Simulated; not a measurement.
A set of 12 reactions (hydrogenolysis), with CCSD(T)/CBS values in kJ/mol:

```
                                                         reaction      ΔE
                   `C#[C][SnH2][O]C` + H₂ → `C#[C][SnH3]` + CH₃OH     4.6
                                    `CN(C)BO` + H₂ → `BO` + `CNC`   111.4
                        `C[Si](O)(O)Cl` + H₂ → `C[SiH](O)O` + HCl    98.6
                              `CC(O)(Cl)I` + H₂ → `CC(Cl)I` + H₂O   -82.8
               `C=[N][In]([F])[SH]` + H₂ → `[F][InH][SH]` + `C=N`   -26.8
                `O[SiH2]C[SiH2]Cl` + H₂ → `[SiH3]C[SiH2]Cl` + H₂O    70.6
                                   `COC(N)F` + H₂ → `NCF` + CH₃OH   -42.6
                   `[SiH3][InH][SeH]` + H₂ → `[SeH][InH2]` + SiH₄    16.6
              `FC(F)C(F)COC(F)(F)F` + H₂ → `FCCOC(F)(F)F` + `FCF`   -36.0
                      `OC1(S)C[SiH2]1` + H₂ → `SC1C[SiH2]1` + H₂O  -101.5
`[CH3][AlH][SiH](F)[SiH3]` + H₂ → `[CH3][AlH2]` + `F[SiH2][SiH3]`   -15.6
         `F[Si](Cl)(Cl)O[SiH3]` + H₂ → `F[SiH](Cl)Cl` + `O[SiH3]`   113.0
```

Gas-phase electronic energies from the program, PBE0-D4/def2-TZVP geometries. CCSD(T)/CBS adds triple-zeta CCSD(T) − MP2 to the extrapolated MP2 energy (def2 sets, frozen cores). This one scheme is used for every species. DFT in def2-TZVPP. B3LYP here is the variant with VWN-RPA as its local correlation; programs differ in this. def2 core potentials past Kr. For I, In, Se, Sn outer-core shells are correlated without core-valence functions, which leaves a few kJ/mol of doubt a bond. Scalar relativity is left out up to krypton. Each species was taken in one conformer, which may not be the lowest.

**Question.** Give the mean, mean absolute and largest difference (level minus CCSD(T)/CBS, kJ/mol) for: PBE-D4, r2SCAN-D4, PBE0-D4, ωB97M-V, B2PLYP, PBE, PBE0, B3LYP, HF/def2-TZVPP, SCS-MP2/def2-TZVPP, CCSD/def2-TZVPP, CCSD(T)/def2-TZVPP, HF/def2-QZVPP, CCSD/CBS(def2). (Estimate.)

**Answer.** The calculation gave: 
```tsv
level	mean	mean absolute	largest
PBE-D4	4.1	7.9	19.2
r2SCAN-D4	6.2	6.9	20.1
PBE0-D4	-0.8	5.5	-14.7
ωB97M-V	-0.5	5.6	-10.6
B2PLYP	-3.9	5.1	-8.3
PBE	-1.7	8.5	-21.6
PBE0	-5.9	7.7	-20.6
B3LYP	-8.2	9.2	-15.4
HF/def2-TZVPP	-20.0	20.0	-34.2
SCS-MP2/def2-TZVPP	-2.4	3.1	-11.3
CCSD/def2-TZVPP	-6.8	6.8	-14.3
CCSD(T)/def2-TZVPP	-1.9	3.1	-8.5
HF/def2-QZVPP	-20.0	20.0	-34.8
CCSD/CBS(def2)	-5.0	5.0	-7.5
```

The largest T1 diagnostic in the set is 0.016, for `C=[N][In]([F])[SH]` (customary mark 0.02).

CCSD(T)/CBS is a level of theory with its own doubt, and the functionals carry their triple-zeta basis error, so these figures describe this set and don't rank the functionals.

Wall-clock times of runs on species here (2 to 15 atoms): PBE-D4/def2-TZVPP single point (34 runs), 0.1 to 4.3 s each on 2 to 4 threads, plus one NVIDIA H100 GPU for 2 of the runs; B97M-V/def2-TZVPP single point (32 runs), 0.15 to 14 s each on 2 to 4 threads, plus one NVIDIA H100 GPU for one of the runs; MP2/def2-QZVPP single point (22 runs), 4.3 to 32 s each on 2 to 4 threads, plus one NVIDIA H100 GPU for 2 of the runs; PBE0-D4/def2-TZVP vibrational analysis (32 runs), 0.15 s to 3.5 min each on 2 to 4 threads, plus one NVIDIA H100 GPU for one of the runs. They ran on various AMD EPYC, Arm Neoverse and Intel Xeon processors (where recorded). Some hosts and some GPUs were shared, and the program was a development build.
